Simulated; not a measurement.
Cost against result

Saddle point of CH$_{6}$ClNSi, closed shell (CH₆ClNSi ([CH3][NH][SiH2][Cl]) → CH₅NSi ([CH3][N][SiH2]) + HCl; bonds formed: Cl2–H5; bonds broken: Si1–Cl2, N3–H5), PBE0-D4/def2-TZVP structure:

```
atom    x (Å)    y (Å)    z (Å)
 Si1  -1.3850  -0.1424  -0.6151
 Cl2   1.1922  -1.6597  -2.0894
  N3   0.1204  -0.0594  -0.0380
  C4   0.7320   0.5978   1.0869
  H5   0.7636  -0.6866  -0.7621
  H6  -2.4671   0.5826   0.0857
  H7  -1.6855  -0.9301  -1.8123
  H8   0.0095   1.1594   1.6829
  H9   1.2140  -0.1453   1.7274
 H10   1.5061   1.2837   0.7340
```

Barriers are electronic and count from the start structure reached by relaxing down the imaginary mode.

Basis: as named in each row; cores frozen in the correlated methods. B3LYP uses VWN-RPA correlation. Extrapolation: Hartree–Fock as exp(−7.88 √X), correlation as X^−2.97.

Times are rough, for one single point on 4 threads of a shared host (AMD EPYC).

The estimate by CCSD(T) at an estimated basis limit (MP2 extrapolated from triple and quadruple zeta, plus CCSD(T) − MP2 in triple zeta) is 69.56 kcal/mol.

```csv
method,basis,time (s),barrier (kcal/mol),method less estimate
HF,STO-3G,under 1,97.54,27.98
SPW92,def2-SVP,1,65.62,-3.94
PBE-D4,STO-3G,2,69.77,0.21
B3LYP-D4,6-31G,2,49.35,-20.21
PBE-D4,def2-SVP,2,65.47,-4.09
PBE0-D4,def2-SVP,3,71.15,1.59
SPW92,def2-TZVPP,7,63.14,-6.42
BHLYP-D4,def2-TZVPP,7,72.35,2.79
CCSD(T),def2-SVP,8,73.85,4.29
B3LYP-D4,def2-TZVPP,8,66.25,-3.31
CAM-B3LYP-D4,def2-TZVPP,8,69.25,-0.31
wB97M-V,def2-SVP,8,73.78,4.22
r2SCAN-D4,def2-TZVPP,9,67.87,-1.69
PBE0-D4,def2-TZVPP,10,69.42,-0.14
PBE-D4,def2-TZVPP,10,63.70,-5.86
BLYP-D4,def2-TZVPP,10,61.17,-8.39
r2SCAN0-D4,def2-TZVPP,11,71.65,2.09
PBE-QIDH,def2-TZVPP,13,72.83,3.27
wB97X-V,def2-TZVPP,14,72.44,2.88
B2PLYP,def2-TZVPP,14,68.35,-1.21
RPA on PBE,def2-TZVPP,16,70.60,1.04
B97M-V,def2-TZVPP,17,70.37,0.81
wB97M-V,def2-TZVPP,17,71.19,1.63
MP2,def2-QZVPP,36,69.76,0.20
CCSD(T),def2-TZVPP,150,71.03,1.47
```

All methods are single points on the PBE0-D4 structures.

The T1 diagnostic stays at or below 0.017.

Labels in which every atom is bracketed show which atoms are joined, not bond orders.
